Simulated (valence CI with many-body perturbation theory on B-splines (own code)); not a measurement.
Which ion has this spectrum?

A relativistic CI+MBPT calculation for an atom or ion with 6 electrons gives these levels (× 10³ cm⁻¹):

```tsv
J	Parity	E	g
0	even	0.00	
1	even	90506	1.43
2	even	90575	1.07
2	odd	94880	1.41
1	odd	96224	1.09
2	even	182156	1.25
0	even	183132	
2	odd	185274	1.50
3	odd	185556	1.23
0	odd	186857	
2	odd	187116	0.98
1	odd	187148	1.26
1	odd	187177	1.20
2	even	191774	1.25
```

The energies are calculated, and their last digits are not significant.

(1) Which is it?
A. Ds104+
B. Mt103+
C. Nh107+
D. Cn106+

Results:

(1) D. Cn106+, ground level (2s^2 2p1/2^2) J=0.

Cost: the calculation behind this took 3 min (wall time) on one thread of Arm Neoverse V1. The host was shared, so the time is rough.
